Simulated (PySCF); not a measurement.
**How the method changes the constants of BAt**

State: ¹Σ⁺ (singlet), closed shell. Set-up: PySCF, scalar-relativistic core potentials, basis sets B def2-SVP, At def2-SVP with ECP60. De refers to B + At in their high-spin ground configurations, without counterpoise correction. A positive dipole means B(−)At(+).

| Level | Re (Å) | ωe (cm⁻¹) | De (eV) | μ (D) |
| --- | --- | --- | --- | --- |
| RHF | 2.250 | 536 | 1.86 | 1.00 |
| RHF-MP2 | 2.225 | 554 | 3.15 | n/a |
| RHF-SCS-MP2 | 2.233 | 545 | 3.00 | n/a |
| RHF-CCSD | 2.244 | 539 | 2.97 | n/a |
| RHF-CCSD(T) | 2.243 | 538 | 3.13 | n/a |
| PBE | 2.250 | 532 | 3.74 | 1.63 |
| revPBE | 2.260 | 526 | 3.53 | 1.58 |
| r²SCAN | 2.245 | 539 | 3.46 | 1.55 |
| PBE0 | 2.232 | 549 | 3.44 | 1.51 |
| M06 | 2.244 | 534 | 3.41 | 1.63 |
| MN15 | 2.225 | 547 | 3.55 | 1.40 |

(1) Which functional lies closest to RHF-CCSD(T) in De, which farthest, and by how much do they differ from it?

(2) What does a quarter of exact exchange do here, going from PBE to PBE0?

(3) What does second-order correlation do here, going from RHF to RHF-MP2?

Correlated steps freeze 5 core orbitals. Correlated levels converge slowly with the basis: in double zeta they bind strong bonds too weakly, by up to about 1 eV, and carry superposition errors of some tenths. These are scalar-relativistic numbers at best; spin–orbit coupling would shift them, the dissociation energy most. Where the molecule has an RHF reference, its open-shell atoms are computed with UHF.

The whole job (state search and all levels along the bond) took about 0.89 min on 1 thread of Arm Neoverse V2 (shared host), peak memory 0.44 GiB.

Results:

(1) Closest is M06 (+0.1 pm in Re, -0.7 % in ωe, +0.28 eV in De against RHF-CCSD(T) in the same basis), farthest PBE (+0.7 pm in Re, -1.1 % in ωe, +0.61 eV in De). CCSD(T) converges more slowly with the basis than the functionals do and binds too weakly in this one, so the order can change at the basis-set limit.

(2) PBE0 less PBE: -1.8 pm in Re, +3.2 % in ωe, -0.30 eV in De. Exact exchange removes part of the self-interaction that spreads semilocal densities, and in most molecules shortens and stiffens the bond and lowers De.

(3) RHF-MP2 less RHF: -2.5 pm in Re, +3.4 % in ωe, +1.29 eV in De. Correlation nearly always deepens the well. The bond shortens, as in weak, metallic or heavy-atom bonds, where dispersion and the correlation of outer-core electrons pull the atoms together.
